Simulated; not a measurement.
# A geometry optimisation of CBrOSi with B3LYP/6-31G*

The starting geometry of this gas-phase doublet was optimised with GFN2-xTB.

```xyz
4

C    -0.9274    0.1799   -0.0388
Br   -1.8778   -1.1487    0.9446
O    -0.0321    0.8932    0.7622
Si    0.8929    0.2670   -0.5087
```

Problem. Where would you expect an optimisation with B3LYP/6-31G* to take it?

Solution. It rearranges, giving a structure given below by its coordinates. Distances that change by over a tenth: C1–O3 (1.40 → 1.15 Å). Contacts that open: C1–Br2 (1.91 → 3.01 Å), O3–Si4 (1.69 → 3.05 Å). Contacts that close: Br2–Si4 (3.43 → 2.32 Å).

The energy falls by 2.44 eV over 26 steps:

```json
{"step": "1", "E − E(last) (eV)": "2.442"}
{"step": "4", "E − E(last) (eV)": "2.195"}
{"step": "7", "E − E(last) (eV)": "1.937"}
{"step": "9", "E − E(last) (eV)": "1.869"}
{"step": "12", "E − E(last) (eV)": "1.840"}
{"step": "15", "E − E(last) (eV)": "1.736"}
{"step": "18", "E − E(last) (eV)": "0.657"}
{"step": "20", "E − E(last) (eV)": "0.029"}
{"step": "23", "E − E(last) (eV)": "0.001"}
{"step": "26", "E − E(last) (eV)": "0.000"}
```

Final geometry (Å):

```
atom    x (Å)    y (Å)    z (Å)
   C  -0.1366   0.7812   0.5659
  Br  -1.7491  -1.7014   0.0474
   O  -0.1504   1.6595   1.3152
  Si   0.0918  -0.5479  -0.7692
```

The end wasn't checked by frequencies. Open shells are spin-unrestricted. Run with an electronic-structure code, 75 s on 1 thread of Intel(R) Xeon(R) 6975P-C (Granite Rapids), on a shared host.
